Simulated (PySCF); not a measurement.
Al(F)2(OH)(NH3) (AlF2H4NO), SMILES N.[OH][Al]([F])[F] (of its parts, which are bonded in the computed structure), neutral, multiplicity 1. Atoms are numbered in the order given.

```xyz
9

Al    -0.0237    -0.2550     0.0000
F      0.7800    -0.6897    -1.4066
F      0.7800    -0.6897     1.4066
O     -1.7371    -0.2074     0.0000
H     -2.3202    -0.9687     0.0000
N      0.2399     1.7285     0.0000
H     -0.6874     2.1612     0.0000
H      0.7465     2.0484     0.8281
H      0.7465     2.0484    -0.8281
```

The structure is a stationary point at r2SCAN-D4/def2-SVP. The values are those of a single conformer.

Computed with r2SCAN-D4/def2-SVP in PySCF.

Frequencies are harmonic and unscaled.

Computed normal modes with their intensities:
```tsv
mode	ν (cm⁻¹)	IR (km/mol)	Raman (Å⁴/amu)	depolarisation	moving atoms (share of kinetic energy)
1	121	0.4	0.4	0.75	F 45 %, H 29 %, N 21 %
2	141	11.8	0.1	0.52	O 26 %, H 26 %, N 24 %, F 19 %
3	142	0.3	0.0	–	H 95 %
4	197	77.4	1.9	0.75	H 78 %, F 13 %
5	247	17.7	0.5	0.75	F 71 %, Al 15 %, O 10 %
6	262	90.6	0.4	0.75	O 49 %, F 27 %, H 14 %, Al 9 %
7	283	90.5	0.6	0.67	F 28 %, N 23 %, Al 21 %, H 15 %, O 13 %
8	495	38.0	1.2	0.07	N 41 %, Al 33 %, H 23 %
9	580	153.4	2.9	0.18	H 62 %, O 24 %
10	632	17.6	0.9	0.75	H 73 %, N 18 %, F 9 %
11	640	27.5	1.0	0.70	H 71 %, N 19 %
12	695	79.0	3.1	0.09	F 50 %, O 24 %, Al 13 %, H 12 %
13	901	166.4	0.1	0.75	Al 53 %, F 44 %
14	917	178.7	0.8	0.39	Al 51 %, O 28 %, F 14 %
15	1196	226.7	0.3	0.43	H 81 %, N 19 %
16	1619	26.3	7.0	0.75	H 95 %
17	1622	26.8	6.1	0.75	H 95 %
18	3460	19.8	82.4	0.01	H 98 %
19	3590	76.2	32.8	0.74	H 92 %, N 8 %
20	3598	70.1	37.3	0.75	H 92 %, N 8 %
21	3961	73.6	104.0	0.27	H 94 %
```
